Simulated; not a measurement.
Consider the cleavage of the Ge–Si bond: `CO[SiH2][GeH3]` + `NBS` → `NB[S][GeH3]` + `CO[SiH3]`.

Gas-phase electronic energies from the program, PBE0-D4/def2-TZVP geometries. CBS: MP2 limit from def2 TZ/QZ plus the TZ coupled-cluster correction, frozen cores. Functionals use def2-TZVPP. B3LYP here is the variant with VWN-RPA as its local correlation; programs differ in this. HSE06 is defined as in plane-wave codes. For Ge outer-core shells are correlated without core-valence functions, which leaves a few kJ/mol of doubt a bond. Scalar relativity is left out up to krypton. One conformer a species, not always the lowest.

`CO[SiH2][GeH3]`:

Cartesian coordinates in Å:
```
C 0.952 0.683 1.620
O 0.086 -0.415 1.450
Si -1.054 -0.476 0.265
Ge -0.099 -0.423 -1.924
H 1.569 0.497 2.500
H 1.612 0.814 0.754
H 0.395 1.614 1.776
H -1.794 -1.745 0.475
H -1.997 0.675 0.389
H 0.679 0.882 -2.174
H -1.215 -0.508 -2.981
H 0.867 -1.598 -2.149
```

`NBS`:

Z-matrix (Å, degrees):
```
N
B 1 1.391
H 1 1.004 2 121.9
H 1 1.006 2 124.2 3 -180.0
S 2 1.816 1 120.0 3 180.0
H 2 1.194 1 119.9 3 -0.0
H 5 1.339 2 96.3 1 -180.0
```

`NB[S][GeH3]`:

```xyz
10

N     1.529    0.045    1.806
B     0.593    0.197    0.788
S     0.226   -1.198   -0.320
Ge   -1.292   -0.220   -1.614
H     2.033   -0.808    1.979
H     1.758    0.791    2.438
H     0.041    1.251    0.657
H    -1.727   -1.280   -2.635
H    -0.671    0.989   -2.330
H    -2.491    0.232   -0.767
```

`CO[SiH3]`:

```xyz
9

C     0.939   -0.956   -0.240
O     0.237   -0.215    0.730
Si   -0.890    0.910    0.332
H     0.259   -1.552   -0.860
H     1.621   -1.635    0.275
H     1.527   -0.304   -0.896
H    -1.403    1.461    1.607
H    -2.000    0.296   -0.451
H    -0.291    1.994   -0.497
```

```csv
level,ΔE (kJ/mol),difference from CCSD(T)/CBS
LDA (SPW92),-18.3,14.2
PBE-D4,-22.5,10.0
revPBE-D4,-24.9,7.6
BLYP-D4,-27.5,5.0
PBE0-D4,-26.9,5.6
B3LYP-D4,-30.2,2.3
r2SCAN0-D4,-31.4,1.1
HSE06-D4,-27.0,5.5
BHLYP-D4,-35.7,-3.2
CAM-B3LYP-D4,-30.8,1.7
B2PLYP,-34.9,-2.4
PBE-QIDH,-35.0,-2.5
PBE,-22.7,9.8
revPBE,-23.7,8.8
BLYP,-27.2,5.3
r2SCAN,-29.3,3.2
PBE0,-27.2,5.3
B3LYP,-30.3,2.2
r2SCANh,-30.2,2.3
r2SCAN0,-31.6,0.9
HSE06,-27.4,5.1
BHLYP,-36.1,-3.6
CAM-B3LYP,-31.2,1.3
LC-ωPBE,-28.8,3.7
RPA@PBE/def2-TZVPP,-34.7,-2.2
HF/def2-SVP,-44.2,-11.7
MP2/def2-SVP,-40.6,-8.1
CCSD/def2-SVP,-34.4,-1.9
CCSD(T)/def2-SVP,-34.2,-1.7
HF/def2-TZVPP,-46.2,-13.7
MP2/def2-TZVPP,-41.7,-9.2
SCS-MP2/def2-TZVPP,-42.6,-10.1
CCSD/def2-TZVPP,-34.0,-1.5
CCSD(T)/def2-TZVPP,-34.0,-1.5
HF/def2-QZVPP,-46.2,-13.7
MP2/def2-QZVPP,-40.9,-8.4
SCS-MP2/def2-QZVPP,-42.1,-9.6
HF/CBS(def2),-46.2,-13.7
MP2/CBS(def2),-40.2,-7.7
CCSD/CBS(def2),-32.4,0.1
CCSD(T)/CBS,-32.5,0
```

Largest T1 diagnostic among the species: 0.012.

Leaving LDA and LC-ωPBE aside and taking each functional with its dispersion term where it has one, the values spread over 13.2 kJ/mol, from BHLYP-D4 to PBE-D4. LDA lies +4.3 kJ/mol from PBE without D4. In def2-TZVPP, CCSD(T) changes the Hartree–Fock value by +12.2 kJ/mol (the triples alone add −0.1 kJ/mol) and MP2 changes it by +4.5 kJ/mol. From PBE to PBE0 (25 % exact exchange), in def2-TZVPP and without D4, ΔE moves by −4.5 kJ/mol.

CCSD(T)/CBS has its own doubt, a few kJ/mol and more with outer-core shells, so smaller differences from it don't rank the levels.

Wall times of runs on species here (7 to 12 atoms): revPBE-D4/def2-TZVPP single point (4 runs), 1.1 to 2.3 s each on 2 to 4 threads; LC-wPBE/def2-TZVPP single point (2 runs), 1.4 to 3 s each on 4 threads; PBE0-D4/def2-TZVPP single point (4 runs), 1.6 to 3.7 s each on 2 to 4 threads; HSE06-D4/def2-TZVPP single point, 2.8 s on 2 threads; MP2/def2-QZVPP single point (4 runs), 9.5 to 29 s each on 2 to 4 threads; PBE0-D4/def2-TZVP vibrational analysis (4 runs), 53 s to 2.8 min each on 2 to 4 threads. They ran on Arm Neoverse V1 or Intel Xeon 6975P-C (where recorded). Some hosts were shared, so the times are rough. The program was a development build.
